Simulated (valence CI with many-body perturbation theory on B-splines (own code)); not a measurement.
Results of a calculation; reference values are marked as such.
## Sensitivity of CI+MBPT for Sg LVII

Method: configuration interaction combined with many-body perturbation theory (CI+MBPT): four valence electrons over a frozen Dirac-Fock core [Kr] 4d10, radial functions for each j: 5 s, 5 p, 5 d, 5 f, 2 g, with the one-electron correlation potential Σ1, the two-electron term Σ2, the three-electron term Σ3, Breit, model QED; selected CI, second order for the rest (own B-spline code, finite nucleus).

The last digits are not significant, and no measured levels were compared; by estimate large intervals hold to a few tenths of a per cent, small ones and those within an open d or f shell to about a per cent. Only levels of the ground parity were solved; by the run's estimate the other parity begins above the list, which can be wrong where configurations are misplaced. The start configuration was taken from a lighter ion of the sequence.

The reference run has the lowest level (4f5/2^4) J=4 and an ionisation energy of 3356.90 eV. Its largest variational space holds 9570 state functions.

Levels are named by their leading jj configuration (3d3/2^4 stands for four electrons in 3d with j = 3/2), which in mixed levels can hold well under half, so a name can repeat and another be missing. Letters in brackets count levels of one name in rising energy.

Changed runs:
A. cutoff of virtual states (hartree) 22472 → 12000
B. scale of Σ1 1 → 0.8
C. size limit of the variational space 10000 → 3000; second order for the rest on → off
D. correlating orbitals by l 2 2 3 3 2 → 0 0 0 0 0 (bad on purpose)

Excitation energies of the reference run in cm⁻¹, and shifts in cm⁻¹:

```tsv
Level	Reference	A	B	C	D
(4f5/2^4) J=2	55164	0	-7.3	-5.0	+858
(4f5/2^4) J=0	176210	0	-43	-64	+2733
(4f5/2^3 4f7/2) J=5 [a]	224558	-0.1	-320	-1.9	-668
(4f5/2^3 4f7/2) J=4 [a]	255832	-0.1	-320	+37	-167
(4f5/2^3 4f7/2) J=1 [a]	270016	-0.1	-327	-43	-18
(4f5/2^3 4f7/2) J=6 [a]	274943	-0.1	-337	+6.3	-589
(4f5/2^3 4f7/2) J=7	282308	-0.1	-330	-43	-841
(4f5/2^3 4f7/2) J=3 [a]	285039	-0.1	-329	+38	+217
(4f5/2^3 4f7/2) J=8	287314	-0.1	-326	-60	-985
(4f5/2^3 4f7/2) J=2 [a]	288925	-0.1	-331	+8.0	+223
(4f5/2^3 4f7/2) J=3 [b]	296552	-0.1	-333	+37	+383
(4f5/2^3 4f7/2) J=2 [b]	310023	-0.1	-342	+52	+530
Ionisation energy (eV)	3356.90	-4e-05	-0.81	-0.008	-0.29
```

Run times: 5 timed runs behind this needed 59 to 90 s of wall time each (median 84 s), on one thread of Arm Neoverse N1. The hosts were shared, so the times are rough.
